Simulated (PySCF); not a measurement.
## Spin-state energies of [Fe(NCH)6]2+

[Fe(NCH)6]2+: Fe(II) (d6), charge +2. The structure is a PBE0-D3(BJ)/def2-SVP, IEF-PCM water geometry optimised for multiplicity 5; coordination octahedral, point group Cs, metal–donor distances 2.15 Å.

```
19

Fe    0.0000    0.0000    0.0000
N     2.1536   -0.0002   -0.0022
C     3.3021    0.0031    0.0170
H     4.3890    0.0069    0.0377
N    -2.1529    0.0013    0.0006
C    -3.3014    0.0158    0.0017
H    -4.3884    0.0335    0.0015
N    -0.0013    2.1529    0.0006
C    -0.0158    3.3014    0.0017
H    -0.0335    4.3884    0.0015
N     0.0002   -2.1536   -0.0022
C    -0.0031   -3.3021    0.0170
H    -0.0069   -4.3890    0.0377
N     0.0009   -0.0009    2.1567
C     0.0163   -0.0163    3.3051
H     0.0333   -0.0333    4.3921
N     0.0038   -0.0038   -2.1599
C    -0.0007    0.0007   -3.3086
H    -0.0046    0.0046   -4.3958
```

Method (PySCF 2.14, density fitting): CASSCF(6,5) with orbitals averaged over all microstates of the shell, strongly contracted NEVPT2 on the averaged canonical orbitals; basis x2c-TZVPall on the metal, x2c-SVPall elsewhere; spin-free X2C; IEF-PCM water; spin-orbit coupling by state interaction with the mean-field operator over all roots.

The unrestricted Kohn–Sham energies use the same basis, Hamiltonian, solvent and geometry. All energies are vertical, in cm⁻¹ above the lowest state with 2S+1 = 5; a negative value means that the lower spin is more stable. A dash marks a spin without a sound unrestricted solution.

```tsv
method	2S+1 = 3	2S+1 = 1
CASSCF	15450	18425
NEVPT2	11483	12023
TPSSh	–	5090
B3LYP	–	6156
```

(1) How does exact exchange act on the 2S+1 = 1 state?

The functionals differ in more than their exact exchange.

The active space of the d orbitals alone lacks metal–ligand bonding pairs, which usually tilts NEVPT2 towards high spin.

5A'' (from 5T2g) (6 cm⁻¹), 5A' (from 5T2g) (16 cm⁻¹) lie within 300 cm⁻¹ of 5A' (from 5T2g) at NEVPT2 level, inside the method's error: they are parts of one split term, whose order is undecided.

## Answers

(1) From TPSSh (10 % exact exchange) to B3LYP (20 %) it moves by +1066 cm⁻¹ against the high-spin state, so more exact exchange favours high spin, the usual trend.

Timing: 3 timed runs behind this (inputs of 19 atoms) took 48 s to 2.8 min of wall time each, on one thread of Arm Neoverse V2. The hosts were shared with other jobs, which can slow a run.
